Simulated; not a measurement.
Method: the program with PBE-D3(BJ)/def2-SVP. Gas-phase values, no solvent.

Reference species: Ga7P7H20 rod of 2 cages (neutral, multiplicity 1).

- HOMO = -5.77 eV
- HOMO–LUMO gap = 3.78 eV
- dipole moment = 11.67 D

After one change: the HOMO increases by 0.56 eV; the HOMO–LUMO gap falls by 1.11 eV; the dipole moment goes up to 22.98 D.

Q: Which change was made? The new species is one of these.
A. Ga11P11H28 rod of 4 cages
B. Ga19P19H44 rod of 8 cages
C. Ga15P15H36 rod of 6 cages

A: A, Ga11P11H28 rod of 4 cages
